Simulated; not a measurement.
Species: Os IV. Configuration: [Xe] 4f14 5d5 (the NIST ground configuration).

Method: Dirac Kohn-Sham, LDA (Slater exchange, Perdew-Wang correlation), spin-unpolarised, spherical densities, finite nucleus; open shells are shared between the two j in proportion to 2j + 1; Fermi nuclear charge, rms radius 5.4126 fm; computed with a radial shooting solver on a logarithmic mesh with Libxc functionals.

Energy parts (eV):
| part | energy |
|---|---|
| total | -469850.23 |
| kinetic | 532912.44 |
| electron-nucleus | -1175013.38 |
| Hartree | 181228.44 |
| exchange-correlation | -8977.72 |

Orbitals (lengths in bohr, moments of r in powers of bohr):
| orbital | occ. | eigenvalue (eV) | <1/r> | <r> |
|---|---|---|---|---|
| 1s1/2 | 2 | -73705.82 | 90.34 | 0.01775 |
| 2s1/2 | 2 | -12855.23 | 22.07 | 0.07431 |
| 2p1/2 | 2 | -12316.37 | 22.05 | 0.06132 |
| 2p3/2 | 4 | -10786.89 | 18.31 | 0.06951 |
| 3s1/2 | 2 | -3014.740 | 8.102 | 0.1936 |
| 3p1/2 | 2 | -2772.361 | 8.023 | 0.1836 |
| 3p3/2 | 4 | -2438.912 | 7.051 | 0.1987 |
| 3d3/2 | 4 | -2030.158 | 6.950 | 0.1735 |
| 3d5/2 | 6 | -1957.858 | 6.723 | 0.1781 |
| 4s1/2 | 2 | -659.9154 | 3.418 | 0.4320 |
| 4p1/2 | 2 | -558.0942 | 3.310 | 0.4358 |
| 4p3/2 | 4 | -479.5235 | 2.970 | 0.4696 |
| 4d3/2 | 4 | -311.8000 | 2.761 | 0.4826 |
| 4d5/2 | 6 | -297.2428 | 2.680 | 0.4940 |
| 4f5/2 | 6 | -84.6839 | 2.259 | 0.5518 |
| 4f7/2 | 8 | -81.8713 | 2.227 | 0.5599 |
| 5s1/2 | 2 | -122.3034 | 1.355 | 1.003 |
| 5p1/2 | 2 | -90.6171 | 1.230 | 1.092 |
| 5p3/2 | 4 | -78.0764 | 1.110 | 1.189 |
| 5d3/2 | 2 | -36.0489 | 0.8179 | 1.584 |
| 5d5/2 | 3 | -34.7660 | 0.7926 | 1.629 |
| 5f5/2 | 0 | -10.0000 | 0.2948 | 4.085 |
| 5f7/2 | 0 | -9.9786 | 0.2936 | 4.101 |
| 6s1/2 | 0 | -30.7868 | 0.5252 | 2.441 |
| 6p1/2 | 0 | -23.5571 | 0.4543 | 2.808 |
| 6p3/2 | 0 | -21.7341 | 0.4234 | 3.004 |
| 6d3/2 | 0 | -12.7663 | 0.3094 | 4.200 |
| 6d5/2 | 0 | -12.5478 | 0.3046 | 4.273 |

The highest occupied level is 5d5/2 at -34.766 eV. Summed over all electrons, <r^2> = 37.09 bohr^2, which gives a Langevin (diamagnetic) susceptibility term of -29.4 x 10^-6 cm^3/mol. The electron density at the nucleus is 1.668e+06 e/bohr^3. The density falls to 0.001 e/bohr^3 at r = 3.40 bohr. For comparison, the ionisation energy in NIST's Atomic Spectra Database is 41 eV (theoretical). In exact Kohn-Sham theory the highest level is minus the ionisation energy, but local and semilocal functionals leave it too shallow, through self-interaction and a potential that decays too fast; potentials with the right tail come closer.

Beside tabulated values, note that spin-unpolarised runs miss the spin-polarisation part of the exchange energy of open shells.

Cost: the run behind this took 0.18 s of wall time on one thread (processor not recorded).
